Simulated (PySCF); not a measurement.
C6H11 (SMILES [CH]1CCCCC1), doublet, at a GFN2-xTB geometry with the ring in a twist-boat form, not the more stable chair.

PySCF was given this input:
```python
from pyscf import gto, scf, cc

mol = gto.Mole()
mol.atom = '''
    C     0.19478157   -1.25324961    0.66510359
    C     1.29355223   -0.65266075   -0.11539714
    C     1.20459504    0.89197226   -0.14572493
    C    -0.24522720    1.38706484   -0.06610315
    C    -1.22077647    0.33666712   -0.59021356
    C    -1.19894589   -0.87088281    0.34556464
    H     0.38770307   -1.97963011    1.43349995
    H     2.26421590   -0.96103143    0.27476890
    H     1.23693489   -1.00504949   -1.15640594
    H     1.76993495    1.29982118    0.69345874
    H     1.67390457    1.25243034   -1.06302263
    H    -0.35038401    2.31576577   -0.62985473
    H    -0.50361772    1.60067580    0.97347952
    H    -2.22943140    0.75097965   -0.64284780
    H    -0.92966226    0.03724000   -1.59851942
    H    -1.74394039   -1.71069273   -0.11367362
    H    -1.74353349   -0.63397547    1.26974055
'''
mol.basis = 'sto-3g'
mol.spin = 1
mol.verbose = 4
mol.build()

mf = scf.UHF(mol)
mf.kernel()

mycc = cc.CCSD(mf)
mycc.level_shift = 0.2
mycc.kernel()
et = mycc.ccsd_t()
print('E(CCSD(T)) = %.10f' % (mycc.e_tot + et))
```

Task: Predict the SCF-reference dipole moment from CCSD(T)/STO-3G (PySCF).

Result: 0.06 D

Task: Predict the SCF-reference Mulliken (on the basis functions themselves) charges in atom order from CCSD(T)/STO-3G.

Result: C1 -0.04, C2 -0.11, C3 -0.10, C4 -0.10, C5 -0.10, C6 -0.11, H7 0.05, H8 0.06, H9 0.05, H10 0.05, H11 0.05, H12 0.05, H13 0.05, H14 0.05, H15 0.05, H16 0.05, H17 0.05

Task: Give the SCF-reference HOMO energy at the level CCSD(T)/STO-3G.

Result: -7.50 eV

Task: What total energy does CCSD(T)/STO-3G give?

Result: -231.2187 Eh

Task: What is the computed MP2 correlation energy (CCSD(T)/STO-3G)?

Result: -0.2894 Eh

These values belong to the state on which the SCF converged, which isn't shown to be the lowest.
